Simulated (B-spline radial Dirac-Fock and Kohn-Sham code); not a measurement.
**Form factor and incoherent scattering function of Pb⁴⁷⁺**

System: the Pb⁴⁷⁺ ion, configuration [Ar] 3d10 4s2 4p5.

Model: configuration-average Dirac-Fock orbitals. Program: a B-spline atomic structure program. f₀ is the Fourier transform of the spherical electron density, S the Waller-Hartree incoherent function, and s = sin θ/λ. The electron scattering factor follows from the Mott-Bethe formula f_e = 0.023934 Å⁻¹·(Z − f₀)/s².

```tsv
s (Å⁻¹)	f₀	S	f_e (Å)
0	35.000	0.000	–
0.05	34.971	0.029	450.238
0.07	34.943	0.058	229.850
0.09	34.906	0.095	139.155
0.11	34.859	0.141	93.245
0.14	34.773	0.228	57.670
0.17	34.666	0.335	39.200
0.22	34.444	0.554	23.517
0.27	34.169	0.823	15.703
0.34	33.700	1.275	10.000
0.43	32.963	1.966	6.347
0.54	31.889	2.937	4.113
0.69	30.188	4.395	2.605
0.87	27.929	6.209	1.710
1.09	25.093	8.359	1.146
1.38	21.606	10.943	0.759
1.73	18.106	13.626	0.511
2.19	14.614	16.486	0.336
2.76	11.361	19.335	0.222
3.48	8.322	22.317	0.146
4.39	6.057	25.273	0.094
5.53	4.813	27.898	0.060
6.97	3.886	30.062	0.038
```

f₀ starts at the number of electrons, 35, and has fallen to half at s ≈ 1.81 Å⁻¹. The sum of ⟨r²⟩ over the electrons is 1.582 bohr². For an ion f_e diverges as s goes to zero, because of the net charge.

Values without a named source are computed, but for edge energies of neutral atoms, which are taken from tables.
